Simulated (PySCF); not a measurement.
Gas-phase reaction: C₂HF₅ → C₂HF₃ + 2 F

Computed with PySCF and rigid-rotor harmonic-oscillator thermochemistry at 1 bar. † marks an energy on the PBE0/def2-TZVP geometry and frequencies; other levels use their own. 6-31G* has spherical d functions here. Open shells (unrestricted): F (multiplicity 2); the rest are closed-shell singlets. Spin-orbit splitting is ignored; it lowers the true energy and changes the entropy of F. B3LYP is the form with VWN-RPA correlation.

B3LYP/6-31G* gives ΔH°(298 K) = 784 kJ.

Q: What do PBE0/def2-SVP†, HF/def2-TZVP†, PBE/def2-SVP give?

A: PBE0/def2-SVP†: 797 kJ; HF/def2-TZVP†: 527 kJ; PBE/def2-SVP: 837 kJ. For scale, ΔH°(298 K) is 784 kJ at this level, 780 kJ at ωB97M-V/def2-TZVP†, and runs from 527 to 972 kJ over the 19 levels computed († marks an energy on the PBE0/def2-TZVP geometry).
